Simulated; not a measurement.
Consider the substitution at a C–Zn bond: `FC[CH2][ZnH]` + `OCF` → `FCCOCF` + `[ZnH2]`.

Isolated molecules relaxed with PBE0-D4/def2-TZVP; ΔE leaves out vibrations. CCSD(T)/CBS adds triple-zeta CCSD(T) − MP2 to the extrapolated MP2 energy (def2 sets, frozen cores). DFT in def2-TZVPP. B3LYP here is the variant with VWN-RPA as its local correlation; programs differ in this. HSE06 is defined as in plane-wave codes. Scalar relativity is left out up to krypton. Each species was taken in one conformer, which may not be the lowest.

`FC[CH2][ZnH]`:

Cartesian coordinates in Å:
```
F 0.930 -0.504 1.275
C 1.076 0.123 0.006
C -0.272 0.342 -0.617
Zn -1.568 -0.552 0.569
H 1.623 1.047 0.208
H 1.710 -0.549 -0.576
H -0.526 1.402 -0.690
H -0.332 -0.082 -1.622
H -2.641 -1.227 1.447
```

`OCF`:

Z-matrix (Å, degrees):
```
C
F 1 1.381
O 1 1.370 2 111.1
H 1 1.091 2 107.8 3 -117.4
H 1 1.096 2 106.3 3 123.2
H 3 0.962 1 109.3 2 70.7
```

`FCCOCF`:

```xyz
12

F     1.682   -1.273    1.238
C     0.488   -0.669    1.575
C     0.051    0.278    0.499
O    -0.354   -0.465   -0.633
C    -0.487    0.269   -1.773
F    -1.572    1.124   -1.693
H    -0.260   -1.454    1.720
H     0.632   -0.124    2.512
H    -0.780    0.888    0.874
H     0.879    0.949    0.235
H    -0.670   -0.426   -2.594
H     0.391    0.902   -1.961
```

`[ZnH2]`:

```xyz
3

Zn    0.000    0.000    0.000
H    -0.083   -1.208    0.959
H     0.083    1.208   -0.959
```

| level | ΔE (kJ/mol) | difference from CCSD(T)/CBS |
| --- | --- | --- |
| LDA (SPW92) | 57.8 | -8.4 |
| PBE-D4 | 62.6 | -3.6 |
| revPBE-D4 | 59.5 | -6.7 |
| r2SCAN-D4 | 61.0 | -5.2 |
| B97M-V | 49.3 | -16.9 |
| PBE0-D4 | 60.4 | -5.8 |
| B3LYP-D4 | 56.1 | -10.1 |
| r2SCANh-D4 | 60.6 | -5.6 |
| r2SCAN0-D4 | 60.0 | -6.2 |
| HSE06-D4 | 60.7 | -5.5 |
| BHLYP-D4 | 52.6 | -13.6 |
| ωB97X-V | 54.7 | -11.5 |
| ωB97M-V | 59.8 | -6.4 |
| PBE-QIDH | 63.6 | -2.6 |
| PBE | 63.8 | -2.4 |
| revPBE | 64.9 | -1.3 |
| BLYP | 59.7 | -6.5 |
| r2SCAN | 61.6 | -4.6 |
| PBE0 | 61.6 | -4.6 |
| B3LYP | 57.6 | -8.6 |
| r2SCANh | 61.3 | -4.9 |
| r2SCAN0 | 60.7 | -5.5 |
| HSE06 | 61.7 | -4.5 |
| BHLYP | 52.7 | -13.5 |
| CAM-B3LYP | 53.9 | -12.3 |
| LC-ωPBE | 61.4 | -4.8 |
| RPA@PBE/def2-TZVPP | 55.2 | -11.0 |
| HF/def2-SVP | 41.6 | -24.6 |
| MP2/def2-SVP | 63.7 | -2.5 |
| CCSD/def2-SVP | 54.1 | -12.1 |
| CCSD(T)/def2-SVP | 54.1 | -12.1 |
| HF/def2-TZVPP | 39.8 | -26.4 |
| MP2/def2-TZVPP | 70.6 | 4.4 |
| SCS-MP2/def2-TZVPP | 62.5 | -3.7 |
| CCSD/def2-TZVPP | 58.9 | -7.3 |
| CCSD(T)/def2-TZVPP | 61.1 | -5.1 |
| HF/def2-QZVPP | 39.8 | -26.4 |
| MP2/def2-QZVPP | 73.6 | 7.4 |
| HF/CBS(def2) | 39.8 | -26.4 |
| CCSD/CBS(def2) | 64.0 | -2.2 |
| CCSD(T)/CBS | 66.2 | 0 |

Largest T1 diagnostic among the species: 0.016.

Leaving LDA and LC-ωPBE aside and taking each functional with its dispersion term where it has one, the values spread over 14.3 kJ/mol, from B97M-V to PBE-QIDH. LDA lies −6.0 kJ/mol from PBE without D4. From BLYP to BHLYP (50 % exact exchange), in def2-TZVPP and without D4, ΔE moves by −7.0 kJ/mol.

CCSD(T)/CBS has its own doubt, a few kJ/mol, so smaller differences from it don't rank the levels.

Wall-clock times of runs on species here (3 to 12 atoms): HSE06-D4/def2-TZVPP single point, 1 s on 2 threads; PBE0-D4/def2-TZVPP single point (4 runs), 0.75 to 2.4 s each on 2 to 4 threads; r2SCANh-D4/def2-TZVPP single point (4 runs), 1.4 to 3.9 s each on 2 to 4 threads; wB97X-V/def2-TZVPP single point (4 runs), 1.9 to 6.5 s each on 2 to 4 threads; PBE0-D4/def2-TZVP relaxation (4 runs), 3.4 to 26 s each on 2 to 4 threads; CCSD(T)/def2-TZVPP single point (2 runs), 7.5 s to 3.5 min each on 2 to 4 threads. They ran on Arm Neoverse V2 or Intel Xeon Platinum 8488C (where recorded). Some hosts were shared, and the program was a development build.
